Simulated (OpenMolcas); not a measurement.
## Th²⁺: effect of the IPEA shift

| Property | Result |
| --- | --- |
| Program | OpenMolcas 26.06 |
| Basis | ANO-RCC-VTZP [9s8p6d4f2g1h] |
| Scalar Hamiltonian | DKH2, point nucleus |
| Active space | 2 electrons in 12 orbitals (RAS2 5f; RAS3 6d, at most 1 electron) |
| State averaging | 2S+1 = 3 odd, 35 roots; 2S+1 = 1 odd, 35 roots; 2S+1 = 3 even, 21 roots; 2S+1 = 1 even, 28 roots |
| Spin-orbit coupling | state interaction with AMFI integrals over the reference wave functions, term energies averaged over their components |

Methods on the same reference wave functions:
A. RASSCF
B. SS-RASPT2, IPEA 0 Eh, imaginary shift 0.1 Eh (closed shells correlated: 6s 6p)
C. SS-RASPT2, IPEA 0.25 Eh, imaginary shift 0.1 Eh (closed shells correlated: 6s 6p)

Energies in cm-1 above 5f 6d 3F* 2.

```csv
Level,A,B,C
5f 6d 3F* 2 [70 %],0.0,0.0,0.0
5f 6d 3H* 5,642,3190,3040
5f 6d 3F* 3,2215,2650,2750
5f 6d 3H* 6,4099,6690,6530
5f 6d 3F* 4 [73 %],5004,5600,5610
5f 6d 1D* 2 [66 %],7166,5190,5100
5f 6d 3G* 3,8281,5220,5580
5f 6d 3G* 4,11141,8020,8440
5f 6d 3D* 1,11299,8280,8540
5f 6d 3D* 2,12512,9530,9850
5f 6d 3D* 3 [67 %],12932,10100,10240
5f 6d 3G* 5,13611,10350,10780
5f 6d 3P* 1,14726,11770,12280
5f 6d 3P* 0,14874,11930,12510
5f 6d 3P* 2,15422,12490,12970
5f 6d 1F* 3 [65 %],16965,14470,14300
5f 6d 1P* 1,24749,21620,21280
5f 6d 1H* 5,25455,20130,20020
5f2 3H4,27541,23790,24040
5f2 3H5,29591,25880,26140
5f2 3F2,30704,25760,26220
5f2 3H6,31592,27840,28090
5f2 3F3,32108,27290,27760
5f2 1D2,38518,31650,32120
```

A puts 5f 6d 3H* 4 lowest. B puts 5f 6d 3H* 4 [56 %] lowest. C puts 5f 6d 3H* 4 [54 %] lowest.

Between B and C the level of the table that moves most is 5f 6d 3P* 0, by 570 cm-1 (lowest in B, highest in C). Moves below CASPT2's spread within the term are not significant.

From A to B the spin-free energies of the other terms of 5f 6d shown, above 3F*, scale by factors of 0.21 to 0.82.

The lowest spin-free term lies below A's lowest term by 0.231 hartree in B, 0.225 hartree in C.

CASPT2 breaks the degeneracy within a term, and the mean is taken; among the terms shown or strongly mixed into the levels shown the widest spread is 910 cm-1 (5f 6d 1F*, B). Over all roots computed the reference weight is 0.87 to 0.93 in B, 0.88 to 0.94 in C; the roots of lowest weight are the least certain, and an intruder state may touch them. The CASPT2 spread within a term exceeds the gap to the next term for 5f 6d 3F* and 5f 6d 3H*, so the order of their levels is uncertain, and so are names and mixing where such terms share a J (figures for B; the like holds for C). Without dynamic correlation excited terms often stand tens of per cent too high (terms of higher spin than the ground term too low), and those without a measured partner can miss by more than the paired ones (holds for A). Without dynamic correlation the f → d energies are rough (holds for A). Some terms miss by over 15 % even with CASPT2, which points to a basis or an active space too small for the shells correlated (holds for B). Only configurations of the active space appear. The table leaves out levels that lie high or whose names do not pair safely across all columns.

A share in square brackets marks a mixed level and gives the weight of the term that names it, the lowest over the columns. * marks odd parity.

Cost: 3 timed runs behind this took 37 s to 12 min of wall time each, on one thread of Arm Neoverse V2. Launch command: `OMP_NUM_THREADS=1 MOLCAS_MEM=2252 MOLCAS_PROJECT=a pymolcas a.inp > a.log`. The hosts were shared with other jobs.
